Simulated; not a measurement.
`C=C(F)C(F)(F)F` + CH₃SH → `C=C(F)SC` + `FC(F)F` at 400 K and 1 bar (substitution at a C–C bond).

Isolated molecules relaxed with PBE0-D4/def2-TZVP; ΔE leaves out vibrations. CBS: MP2 limit from def2 TZ/QZ plus the TZ coupled-cluster correction, frozen cores. This one scheme is used for every species. One conformer a species, not always the lowest.

```
         species  CCSD(T)/CBS energy (Eh)  H − E (kJ/mol)  S (J/(mol·K))
`C=C(F)C(F)(F)F`               -514.49778           160.9          366.9
           CH₃SH               -438.22835           138.7          269.4
      `C=C(F)SC`               -614.69893           222.0          358.6
        `FC(F)F`               -338.02896            84.0          275.7
```

H − E and S are ideal-gas, rigid-rotor, harmonic terms from PBE0-D4/def2-TZVP, for one conformer and one mirror image of each species. 1 Eh = 2625.50 kJ/mol, R = 8.31446 J/(mol·K).

Q: By hand: ΔE, ΔH, ΔS and ΔG.

A: ΔE = (-614.69893) + (-338.02896) − (-514.49778) − (-438.22835) = -0.00176 Eh = -4.6 kJ/mol. Δ(H − E) = 222.0 + 84.0 − 160.9 − 138.7 = 6.4, so ΔH = 1.8 kJ/mol. ΔS = 358.6 + 275.7 − 366.9 − 269.4 = -2.0 J/(mol·K). ΔG = 1.8 − 400 × (-2.0)/1000 = 2.6 kJ/mol.

Q: By hand: the equilibrium constant, and the temperature at which ΔG would vanish if ΔH and ΔS stayed fixed.

A: log₁₀ K = −ΔG/(RT ln 10) = -0.3. ΔH and −TΔS have one sign here, so there is no such temperature. One of them is within its doubt of zero, so this could turn.

TΔS isn't small against ΔH here. The sign of ΔG lies within the doubt. A doubt of 5 kJ/mol in ΔE shifts log₁₀ K by 0.7 here. Other conformers and mirror images would add mixing entropy, several J/(mol·K) or more a flexible species. These are equilibria of isolated gas molecules and say nothing of rates. Largest T1 diagnostic: 0.012 (customary marks: 0.02 for closed shells, 0.045 for open ones).

Wall times of runs on species here (5 to 10 atoms): PBE0-D4/def2-TZVP relaxation (4 runs), 2.7 to 43 s each; PBE0-D4/def2-TZVP vibrational analysis (4 runs), 7.5 s to 1.9 min each. They ran on 4 threads of various Arm Neoverse and Intel Xeon processors (where recorded). Some hosts were shared, so the times are rough. The program was a development build.
